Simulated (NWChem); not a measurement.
|  | SMILES | formula | geometry optimised at |
|---|---|---|---|
| A | N[SiH]1COC1 | C2H7NOSi | PBE0/def2-SVP |
| B | N[Si@H](F)OC#N | CH3FN2OSi | PBE0/def2-SVP |
| C | C#CCC(=C)F | C5H5F | PBE0/def2-SVP |
| D | C[Si@H](N)F | CH6FNSi | PBE0/def2-SVP |

**Question.** Rank by dipole moment, lowest first, as NWChem gives it at PBE/6-31G*. Flexible species stand in one conformer each, which need not be the lowest.

**Answer.** C (1.16 D), D (1.83 D), A (2.90 D), B (6.45 D)
